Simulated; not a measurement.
The phosphorus ion P2+, 13 electrons, occupied as [Ne] 3s2 4f1 (not the ground configuration). Method: non-relativistic Kohn-Sham, PW91, spin-polarised, spherical densities, point nucleus; open shells are filled with parallel spins first; computed with a radial shooting solver on a logarithmic mesh with Libxc functionals.

Normalised radial functions P(r) = r R(r), r in bohr:

```
   r/bohr * 2s up, o 3p up (the largest magnitude, 1.44, reaches the edge; | marks zero, & curves that meet)
  0.00866                             o   *
  0.01146                             o     *
  0.01504                             o      *
  0.01974                             o       *
  0.02591                             o         *
  0.03401                             |o         *
  0.04464                             |o          *
   0.0586                             |o           *
  0.07692                             | o        *
   0.1018                             |  o    *
   0.1336                             | *  o
   0.1753                       *     |     o
   0.2302              *              |      o
   0.3021      *                      |      o
   0.3965  *                          |     o
   0.5205    *                        |  o
   0.6832          *                o |
   0.9039                  *  o       |
    1.186                o       *    |
    1.557              o             *|
    2.044                o            *
    2.683                    o        *
    3.522                         o   *
    4.623                            o*
    6.068                             &
    8.028                             &
    10.54                             &
    13.83                             &
    18.16                             &
```

2s up: eigenvalue -206.22 eV, 1 radial node at r = 0.142 bohr, <r> = 0.520 bohr, 90 % of the charge inside 0.817 bohr. 3p up (empty): eigenvalue -30.268 eV, 1 radial node at r = 0.629 bohr, <r> = 1.85 bohr, 90 % of the charge inside 2.79 bohr.

Timing: the calculation behind this needed 0.13 s of wall time on one thread (processor not recorded).
